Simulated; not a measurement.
Reactions of `CC[Se]C=N`.

Isolated molecules relaxed with PBE0-D4/def2-TZVP; ΔE leaves out vibrations. CCSD(T)/CBS is the MP2 limit (def2-TZVPP, def2-QZVPP) plus CCSD(T) − MP2 in def2-TZVPP, frozen cores. This one scheme is used for every species, atoms too. DFT in def2-TZVPP. Open shells (•) are unrestricted, without spin–orbit coupling. Spin–orbit coupling would lower the free atoms: a little for C; clearly for Se. def2 core potentials past Kr. Bonds to Se, Te are less sure, by a few kJ/mol each and by 10 to 20 or more in all where they break to atoms, as the def2 sets lack core-valence functions. Scalar relativity is left out up to krypton. Each species was taken in one conformer, which may not be the lowest.

```tsv
reaction	B2PLYP (kJ/mol)
`CC[Se]C=N` + `O=CO` → `CCOC=O` + `N=C[SeH]`	37
`CC[Se]C=N` → `CC(=N)C[SeH]`	-11
`CC[Se]C=N` + `[NH2][AlH][SiH3]` → `CC[Se][SiH3]` + `N=[CH][AlH][NH2]`	-51
`CC[Se]C=N` + H₂ → `N=C[SeH]` + `CC`	-56
`CC[Se]C=N` + `NBBF` → `CC[Se]BF` + `N=CBN`	-123
`CC[Se]C=N` + `NC=O` → `CC[SeH]` + `N=CC(N)=O`	-15
`CC[Se]C=N` + `C[SiH2][Te][SiH3]` → `CC[Se][SiH2]C` + `N=C[Te][SiH3]`	14
`CC[Se]C=N` + `OBCl` → `CCOBCl` + `N=C[SeH]`	47
`CC[Se]C=N` → 3 C• + 7 H• + N• + Se•	4457
`CC[Se]C=N` + `OBO` → `CC[Se]B(O)O` + `C=N`	-58
```

**Question.** Give the CCSD(T)/CBS values in the same order. (Estimate.)

**Answer.** Computed: 41, -15, -57, -47, -127, -19, 13, 53, 4499, -66 kJ/mol.

Largest T1 diagnostic: 0.016, for `O=CO`.

Wall times of runs on species here (2 to 15 atoms): PBE0-D4/def2-TZVPP single point (24 runs), 0.05 to 8.5 s each on 2 to 4 threads, plus one NVIDIA H100 GPU for 2 of the runs; CCSD(T)/def2-QZVPP single point (6 runs), 0.15 s to 8 min each on 2 threads, plus one NVIDIA H100 GPU for one of the runs. They ran on various AMD EPYC, Arm Neoverse and Intel Xeon processors (where recorded). Some hosts and some GPUs were shared, so the times are rough. The program was a development build.
